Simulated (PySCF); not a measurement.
Here is a job for PySCF.
```python
from pyscf import gto, scf, dft, tdscf

mol = gto.M(
    atom='''
B    -0.334000   -0.163500    0.492200
H     0.063600   -1.186200    0.987900
O    -0.075800    1.037500    1.200200
H    -0.050300    0.905200    2.142600
O    -1.574300   -0.213400   -0.172100
H    -1.860200   -1.105800   -0.356700
N     0.821800    0.108600   -0.895800
H     1.461600   -0.647700   -1.100900
H     1.315800    0.944300   -0.606400
H     0.231600    0.321000   -1.691200
''',
    basis='6-31g',
    charge=0,
    spin=0,
    verbose=4,
)

mf = dft.RKS(mol)
mf.xc = 'bhandhlyp'
mf.kernel()
td = mf.TDDFT()
td.nstates = 5
td.kernel(x0=td.get_init_guess(mf, 13), nstates=5)
td.analyze()
```

### Question
What HOMO-LUMO gap does BHANDHLYP/6-31G, TDDFT (PySCF) give?

### Answer
11.23 eV

### Question
What is the computed nuclear repulsion energy (BHANDHLYP/6-31G, TDDFT)?

### Answer
128.6446 Eh

### Question
What HOMO energy does BHANDHLYP/6-31G, TDDFT give?

### Answer
-8.52 eV

### Question
Predict the excitation energies found from BHANDHLYP/6-31G, TDDFT.

### Answer
8.48, 8.82, 9.04, 9.27, 9.50 eV

### Question
Give the dipole moment at the level BHANDHLYP/6-31G, TDDFT.

### Answer
4.40 D

### Question
Roughly what does it cost on one core?

### Answer
roughly 50 core-seconds.
